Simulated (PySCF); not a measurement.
# Finite-field polarisability of Ta²⁺ (tantalum, charge +2)

[Xe] 4f14 5d3, high-spin 4F determinant. All numbers are calculated (PySCF 2.14, scalar relativity through the core potential, in def2-QZVPPD with the def2 core potential (60 electrons) (7s6p4d3f2g, 84 functions)). Frozen: 5s2 5p6. Energy changes in a uniform field (μhartree):

| axis | F (au) | HF | MP2 | CCSD | CCSD(T) |
| --- | --- | --- | --- | --- | --- |
| x | 0.0039 | -100.961 | -101.931 | -103.015 | -103.083 |
| x | 0.0078 | -403.931 | -407.816 | -412.152 | -412.423 |
| y | 0.0039 | -100.961 | -101.931 | -103.015 | -103.083 |
| y | 0.0078 | -403.931 | -407.816 | -412.152 | -412.423 |
| z | 0.0039 | -100.961 | -101.931 | -103.015 | -103.083 |
| z | 0.0078 | -403.931 | -407.816 | -412.152 | -412.423 |

Task: Derive α along x at CCSD(T) from the two fields.

Result: With ΔE = −αF²/2 − γF⁴/24, α = −(16 ΔE(F) − ΔE(2F))/(6F²) = 13.55 bohr³.

Task: And the mean polarisability at each level?

Result: HF 13.27, MP2 13.40, CCSD 13.54, CCSD(T) 13.55 bohr³.

Spin-orbit coupling, absent here, splits the open shell strongly.
